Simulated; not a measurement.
Minus the highest occupied eigenvalue as an estimate of the ionisation energy, No60+ to No79+. The LB94 potential has the -1/r tail that LDA and GGA lack but no energy functional. Calculated with a radial shooting solver on a logarithmic mesh with Libxc functionals: non-relativistic Kohn-Sham, LB94 model potential, spin-polarised, spherical densities, point nucleus; open shells are filled with parallel spins first (spin-orbit coupling, left out, can overturn this in heavy ions); relativity is left out, which matters for an element this heavy.

No60+: configuration [Kr] 4d6; HOMO 4d down; -e(HOMO) (eV) 3960.3; <r> (bohr) 0.273; IE, NIST (eV) 3962; kind theory
No61+: configuration [Kr] 4d5; HOMO 4d up; -e(HOMO) (eV) 4056.8; <r> (bohr) 0.272; IE, NIST (eV) 4045; kind theory
No62+: configuration [Kr] 4d4; HOMO 4d up; -e(HOMO) (eV) 4141.4; <r> (bohr) 0.271; IE, NIST (eV) 4234; kind theory
No63+: configuration [Kr] 4d3; HOMO 4d up; -e(HOMO) (eV) 4226.6; <r> (bohr) 0.270; IE, NIST (eV) 4320; kind theory
No64+: configuration [Kr] 4d2; HOMO 4d up; -e(HOMO) (eV) 4312.2; <r> (bohr) 0.268; IE, NIST (eV) 4413; kind theory
No65+: configuration [Kr] 4d1; HOMO 4d up; -e(HOMO) (eV) 4398.4; <r> (bohr) 0.267; IE, NIST (eV) 4500; kind theory
No66+: configuration [Kr]; HOMO 4p; -e(HOMO) (eV) 4725.8; <r> (bohr) 0.280; IE, NIST (eV) 4850; kind theory
No67+: configuration [Ar] 3d10 4s2 4p5; HOMO 4p down; -e(HOMO) (eV) 4808.6; <r> (bohr) 0.279; IE, NIST (eV) 4930; kind theory
No68+: configuration [Ar] 3d10 4s2 4p4; HOMO 4p down; -e(HOMO) (eV) 4891.8; <r> (bohr) 0.278; IE, NIST (eV) 5030; kind theory
No69+: configuration [Ar] 3d10 4s2 4p3; HOMO 4p up; -e(HOMO) (eV) 4983.6; <r> (bohr) 0.277; IE, NIST (eV) 5110; kind theory
No70+: configuration [Ar] 3d10 4s2 4p2; HOMO 4p up; -e(HOMO) (eV) 5067.7; <r> (bohr) 0.276; IE, NIST (eV) 5750; kind theory
No71+: configuration [Ar] 3d10 4s2 4p1; HOMO 4p up; -e(HOMO) (eV) 5152.2; <r> (bohr) 0.275; IE, NIST (eV) 5850; kind theory
No72+: configuration [Ar] 3d10 4s2; HOMO 4s; -e(HOMO) (eV) 5368.6; <r> (bohr) 0.280; IE, NIST (eV) 6110; kind theory
No73+: configuration [Ar] 3d10 4s1; HOMO 4s up; -e(HOMO) (eV) 5454.6; <r> (bohr) 0.279; IE, NIST (eV) 6210; kind theory
No74+: configuration [Ar] 3d10; HOMO 3d; -e(HOMO) (eV) 9669.1; <r> (bohr) 0.121; IE, NIST (eV) 9680; kind theory
No75+: configuration [Ar] 3d9; HOMO 3d down; -e(HOMO) (eV) 9858.4; <r> (bohr) 0.120; IE, NIST (eV) 9860; kind theory
No76+: configuration [Ar] 3d8; HOMO 3d down; -e(HOMO) (eV) 10048.7; <r> (bohr) 0.119; IE, NIST (eV) 10060; kind theory
No77+: configuration [Ar] 3d7; HOMO 3d down; -e(HOMO) (eV) 10239.8; <r> (bohr) 0.119; IE, NIST (eV) 10270; kind theory
No78+: configuration [Ar] 3d6; HOMO 3d down; -e(HOMO) (eV) 10431.5; <r> (bohr) 0.118; IE, NIST (eV) 10470; kind theory
No79+: configuration [Ar] 3d5; HOMO 3d up; -e(HOMO) (eV) 10665.6; <r> (bohr) 0.118; IE, NIST (eV) 10660; kind theory

Reference values: NIST Atomic Spectra Database (exp. = measured, semi-emp. = semi-empirical, theory = theoretical value adopted there). Relativity is left out here, which matters for elements this heavy. Open shells are spherical and high-spin; term and fine-structure splittings are not resolved. For the highly charged ions the gap to NIST does not measure LB94 alone. Relativity, which these runs lack, binds the s electron of No73+ more strongly by about 450 eV (Dirac minus Schroedinger energy of a one-electron ion with the same level; inner penetration adds to it), while NIST minus -e(HOMO) is 755.41 eV. Steps in the NIST column where removal passes from j = l + 1/2 to j = l - 1/2 have no counterpart in these runs.

Cost: 20 timed runs behind this took 0.11 to 0.14 s of wall time each (median 0.13 s), on one thread (processor not recorded).
